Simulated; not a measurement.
Species: Mt. Configuration: [Hg] 5f14 6p4 6d7 7s2 6f2 (a chosen configuration; the ground configuration is not known). Method: Dirac Kohn-Sham, PBE, spin-unpolarised, spherical densities, finite nucleus; open shells fill j = l - 1/2 first; Fermi nuclear charge, rms radius 6.02 fm (estimated from 0.836 A^(1/3) + 0.57 fm); computed with a radial shooting solver on a logarithmic mesh with Libxc functionals.

Spin-orbit splittings of the eigenvalues, e(l+1/2) - e(l-1/2), with zeta = 2 splitting/(2l+1) and mean radii in bohr:

shell  occ.  splitting (eV)  zeta (eV)  <r> j=l-1/2  <r> j=l+1/2
2p        6            9296       6197      0.03319      0.04605
3p        6            2233       1489       0.1038       0.1267
3d       10           394.8      157.9       0.1082       0.1145
4p        6           628.9      419.3       0.2364       0.2786
4d       10           104.5      41.82       0.2703       0.2818
4f       14           30.39      8.683       0.2615       0.2669
5p        6           175.6      117.1       0.4885       0.5730
5d       10           25.26      10.11       0.6106       0.6367
5f       14           4.960      1.417       0.7630       0.7816
6p        4           34.59      23.06        1.071        1.301
6d        7           2.845      1.138        1.692        1.796
6f        2        0.003135  0.0008957        10.16        10.21
7p        0           4.225      2.817        2.776        3.460
7d        0          0.1547    0.06187        6.274        6.627

Run time: the calculation behind this took 0.26 s (wall time) on one thread (processor not recorded).
